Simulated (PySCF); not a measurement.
Job file and geometry (Å, from GFN2-xTB) of an NMR shielding run on SMILES C=C1C[O][Ge@H]([CH](C)C)[CH2]1, C$_{7}$H$_{14}$GeO, PySCF, GIAO PBE0/pcSseg-1 NMR shielding, non-relativistic, gas phase; density fitting, a coarse starting grid and PySCF grid level 2 are the driver's defaults:

```
$ OMP_NUM_THREADS=1 python probes_run.py task.json out

{"job": {"kind": "nmr", "xc": "PBE0", "basis": "pcSseg-1"}, "charge": 0, "multiplicity": 1}
C      2.940002    -0.680104    -0.712822
C      2.110690     0.250746    -0.273842
C      2.096318     0.740809     1.152738
O      0.782031     0.993563     1.602802
Ge    -0.404458     1.164442     0.263065
C     -1.849999    -0.223496     0.515453
C     -1.263901    -1.617825     0.350688
C     -3.017606     0.012815    -0.430808
C      1.042198     0.895830    -1.097639
H      2.928543    -1.011453    -1.737849
H      3.679865    -1.128592    -0.071478
H      2.685642     1.666538     1.220667
H      2.547471     0.001339     1.820872
H     -0.951357     2.594774     0.354479
H     -2.201056    -0.109486     1.545041
H     -0.437439    -1.764437     1.044213
H     -0.890916    -1.759891    -0.662876
H     -2.017901    -2.379100     0.547155
H     -3.835124    -0.670085    -0.204316
H     -2.713464    -0.149432    -1.462893
H     -3.386614     1.033170    -0.339623
H      1.379420     1.873071    -1.451255
H      0.772901     0.293789    -1.961696
```

Task: What does the program print?

Result: 
```
coarse grid: 83464 points
cycle   1  E = -2426.2762062591  dE =  3.304e-01  |g| = 1.167e+00  |ddm| = 4.342e+00
cycle   2  E = -2426.0353382896  dE =  2.409e-01  |g| = 1.607e+00  |ddm| = 2.053e+00
cycle   3  E = -2426.4391219469  dE = -4.038e-01  |g| = 2.774e-01  |ddm| = 1.544e+00
cycle   4  E = -2426.4521167817  dE = -1.299e-02  |g| = 8.285e-02  |ddm| = 2.711e-01
cycle   5  E = -2426.4532810355  dE = -1.164e-03  |g| = 1.424e-02  |ddm| = 8.551e-02
cycle   6  E = -2426.4533280857  dE = -4.705e-05  |g| = 3.969e-03  |ddm| = 1.997e-02
cycle   7  E = -2426.4533315572  dE = -3.472e-06  |g| = 1.170e-03  |ddm| = 3.988e-03
final grid: 177912 points
cycle   8  E = -2426.4533312013  dE =  6.880e-08  |g| = 1.526e-03  |ddm| = 4.084e-03
cycle   9  E = -2426.4533306100  dE =  5.912e-07  |g| = 2.158e-03  |ddm| = 3.581e-03
cycle  10  E = -2426.4533317986  dE = -1.189e-06  |g| = 1.849e-04  |ddm| = 2.067e-03
cycle  11  E = -2426.4533318071  dE = -8.515e-09  |g| = 4.049e-05  |ddm| = 1.982e-04
cycle  12  E = -2426.4533318075  dE = -3.511e-10  |g| = 7.133e-06  |ddm| = 3.661e-05
converged SCF energy = -2426.4533318075

GIAO shielding tensors (ppm)
atom      isotropic    diamagn.    paramagn.     s11        s22        s33       span
  0 C       74.382     250.291    -175.909    -27.249     93.362    157.033    184.282
  1 C       27.827     265.466    -237.639    -88.760     32.327    139.913    228.673
  2 C      109.791     238.607    -128.816     76.693    104.216    148.465     71.772
  3 O      295.204     403.927    -108.722    249.976    270.688    364.949    114.972
  4 Ge    1250.287    2757.162   -1506.875   1138.368   1241.223   1371.270    232.902
  5 C      156.994     251.839     -94.845    146.207    155.252    169.522     23.315
  6 C      167.177     250.035     -82.858    157.096    159.284    185.151     28.055
  7 C      167.825     247.070     -79.245    155.698    160.210    187.568     31.871
  8 C      164.255     251.498     -87.243    144.442    158.091    190.231     45.789
  9 H       26.483      30.805      -4.322     23.046     24.787     31.617      8.570
 10 H       26.476      29.712      -3.237     23.427     24.885     31.114      7.687
 11 H       27.165      27.479      -0.314     22.162     25.577     33.756     11.594
 12 H       27.047      29.658      -2.611     22.512     26.064     32.565     10.054
 13 H       25.979      30.169      -4.189     19.132     21.212     37.594     18.463
 14 H       30.085      32.999      -2.914     26.604     28.227     35.424      8.820
 15 H       30.132      33.147      -3.016     24.611     30.264     35.520     10.909
 16 H       30.893      33.536      -2.643     26.304     30.804     35.572      9.268
 17 H       30.563      30.839      -0.276     25.833     27.677     38.178     12.345
 18 H       30.409      28.443       1.966     25.990     27.233     38.004     12.014
 19 H       30.937      30.646       0.291     26.488     29.933     36.389      9.900
 20 H       30.287      29.417       0.869     24.967     28.707     37.186     12.219
 21 H       29.555      30.689      -1.134     24.264     26.980     37.421     13.157
 22 H       29.625      33.775      -4.150     25.957     28.329     34.589      8.632
```

Relativistic effects, spin–orbit coupling among them, are left out; they matter for Ge and for the light atoms bonded to it.

Size and cost of the density-fitted run: 247 basis functions, 120 s wall time on 1 thread of an Arm Neoverse N1, shared host; peak memory 1.1 GiB.
